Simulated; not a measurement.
Charge is removed step by step from the 5d (averaged over the sub-levels emptied) level of Rn, starting from [Rn]. All-electron calculation, Dirac Kohn-Sham, PBEsol, spin-unpolarised, spherical densities, finite nucleus; Fermi nuclear charge, rms radius 5.6915 fm. Program: a radial shooting solver on a logarithmic mesh with Libxc functionals.

removed (e)	E - E(0) (eV)	eigenvalue (eV)	E minus straight line (eV)
0	0.000	-45.913	0.000
0.25	11.903	-49.327	-1.328
0.5	24.673	-52.854	-1.788
0.75	38.338	-56.482	-1.353
1	52.922	-60.204	0.000

Removing the whole electron costs 52.922 eV by Delta-SCF, against 45.913 eV from minus the eigenvalue at the starting occupation. Slater's transition state (half an electron removed) gives 52.854 eV. Integrating minus the eigenvalue over the occupation (Janak's theorem) gives 52.922 eV. The mean slope of the eigenvalue, de/dn, is 14.3 eV per electron.

Timing: 5 timed runs behind this took 0.22 to 0.23 s of wall time each (median 0.23 s), on one thread (processor not recorded).
